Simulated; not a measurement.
All-electron atom: Fr+ in [Rn]. Calculated with a radial shooting solver on a logarithmic mesh with Libxc functionals: scalar-relativistic Kohn-Sham, PBE, spin-polarised, spherical densities, finite nucleus; Fermi nuclear charge, rms radius 5.6951 fm.

Normalised radial functions P(r) = r R(r), r in bohr:

```
   r/bohr * 5p, o 5d, + 6s (the largest magnitude, 1.3, reaches the edge; | marks zero, & curves that meet)
  0.00299                             & +
 0.003481                             o*+
  0.00402                             o*+
 0.004679                             o*+
 0.005448                             o*+
 0.006342                             o &
 0.007324                             o &
 0.008527                             o &
 0.009926                             o +*
  0.01156                             o+ *
  0.01335                             o+  *
  0.01554                             &    *
  0.01809                             +o    *
  0.02106                            +|o    *
  0.02432                           + |o     *
  0.02831                          +  | o    *
  0.03296                          +  |  o    *
  0.03806                          +  |  o   *
  0.04431                          +  |   o *
  0.05158                          +  |   *o
  0.06005                            +|*     o
  0.06935                           * +       o
  0.08074                        *    | +     o
  0.09399                     *       |   +    o
   0.1094                   *         |    +  o
   0.1264                   *         |    +o
   0.1471                     *       |  +o
   0.1713                          *  o+
   0.1978                        o  + |  *
   0.2303                    o   +    |         *
   0.2681                 o    +      |             *
   0.3121                 o     +     |              *
   0.3604                   o      +  |          *
   0.4195                        o    | +*
   0.4884                      *      | o    +
   0.5686            *                |         &
   0.6567     *                       |         +      o
   0.7645  *                          |     +               o
     0.89   *                         +                       o
    1.036        *            +       |                     o
    1.197              *+             |                  o
    1.393           +        *        |              o
    1.622          +             *    |         o
    1.873            +             *  |      o
     2.18               +            *|   o
    2.538                   +         * o
    2.955                       +     *o
    3.412                         +   &
    3.973                           + &
    4.625                            +&
    5.384                             &
    6.218                             &
    7.239                             &
```

5p: eigenvalue -148.87 eV, 3 radial nodes at r = 0.0642, 0.184, 0.442 bohr, <r> = 0.847 bohr, 90 % of the charge inside 1.21 bohr. 5d: eigenvalue -62.935 eV, 2 radial nodes at r = 0.169, 0.470 bohr, <r> = 1.03 bohr, 90 % of the charge inside 1.52 bohr. 6s: eigenvalue -33.698 eV, 5 radial nodes at r = 0.0170, 0.0690, 0.177, 0.394, 0.881 bohr, <r> = 1.76 bohr, 90 % of the charge inside 2.53 bohr.

Time and hardware: the run behind this took 0.31 s of wall time on one thread (processor not recorded).
